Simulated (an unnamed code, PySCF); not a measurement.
Pulling on the Ge1–H3 bond in GeH4Se (SMILES [GeH3][SeH]) (multiplicity 1 held, fragments rigid). Energies count from the point at 1.537 Å.
Geometry at that point (charge 0, multiplicity 1):
```xyz
6

Ge    -1.091     0.399     0.139
Se     1.113    -0.447    -0.157
H     -1.310     1.643    -0.736
H     -2.012    -0.744    -0.309
H     -1.339     0.744     1.615
H      1.743     0.793     0.325
```

Restricted levels (R-, RO-) in cc, def2 and unpolarised 6-31G sets keep to the state of the molecule at rest. Unrestricted levels (U-) break spin symmetry where that is lower. Curves can end on different states.

Cores are frozen in the correlated methods. Filled d and f shells under p-block atoms count as core. Rows in LANL2DZ carry no dispersion term and start afresh at each structure. LANL2DZ brings its own core potentials from Na on.

Run with the unnamed code; PySCF for LANL2DZ rows.

Task: One of these levels gives 624.6 kJ/mol for the energy at R = 4.918 Å. Which one is it?
A. R-CCSD/cc-pVTZ
B. U-B3LYP/LANL2DZ
C. R-B3LYP/cc-pVTZ
D. R-wB97X-V/cc-pVTZ

Result: D, R-wB97X-V/cc-pVTZ. The others give 349.0 (U-B3LYP/LANL2DZ), 488.8 (R-B3LYP/cc-pVTZ), 407.1 (R-CCSD/cc-pVTZ). With the bond pulled this far, CCSD on a closed-shell reference ends too high, as do the two restricted functionals: this is a failure of these methods, and their values are not the bond's true energy.

Doubts at one or more of the structures used: a spin-contaminated determinant (U-B3LYP/LANL2DZ); a restricted determinant that unrestricted orbitals would lower (R-B3LYP/cc-pVTZ, R-wB97X-V/cc-pVTZ, R-CCSD/cc-pVTZ); other coupled-cluster roots lie near (R-CCSD/cc-pVTZ); T1 above 0.05 (R-CCSD/cc-pVTZ).
